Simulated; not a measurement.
Results of a calculation; reference values are marked as such.
All-electron atom: Ra LXXX in [He] 2s2 2p5. Level of theory: Dirac Kohn-Sham, PBE, spin-unpolarised, spherical densities, finite nucleus; open shells fill j = l - 1/2 first; Fermi nuclear charge, rms radius 5.7211 fm (a radial shooting solver on a logarithmic mesh with Libxc functionals). Some entries of the table are withheld. Estimate them.

| orbital | occ. | eigenvalue (Ry) | <r^2> (bohr^2) |
|---|---|---|---|
| 1s1/2 | 2 | (1) | 0.0002956 |
| 2s1/2 | 2 | -1977.233 | (2) |
| 2p1/2 | 2 | -1938.499 | 0.002919 |
| 2p3/2 | 3 | -1702.150 | 0.003997 |

Answer. 
(1) 1s1/2 eigenvalue (Ry): -8259.609
(2) 2s1/2 <r^2> (bohr^2): 0.004231

Run time: the run behind this took 0.06 s of wall time on one thread (processor not recorded).
